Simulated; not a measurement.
The numbers below are computed, except where a source is named.
Coulomb parameter of the 4d shell of the ruthenium ion Ru+ in the model configuration [Kr] 4d6 5s1, as a second difference U = [E(n + 0.5) + E(n - 0.5) - 2 E(n)] / (0.5)^2 with all orbitals relaxed. "Bare": the charge of the atom changes with n. "Screened": the 5s shell takes up the change at fixed total charge, which measures U(4d,4d) + U(5s,5s) - 2 U(4d,5s). Level of theory: scalar-relativistic Kohn-Sham, r2SCAN, spin-unpolarised, spherical densities, finite nucleus; meta-GGA in the generalised Kohn-Sham scheme; Fermi nuclear charge, rms radius 4.4809 fm (a radial shooting solver on a logarithmic mesh with Libxc functionals). Estimate both.

Answer. U(bare) = 11.283 eV, U(screened by 5s) = 1.399 eV, against the Slater integral F0(4d,4d) = 15.875 eV with frozen orbitals.

Run times: 5 timed runs behind this needed 0.2 to 0.22 s of wall time each (median 0.21 s), on one thread (processor not recorded).
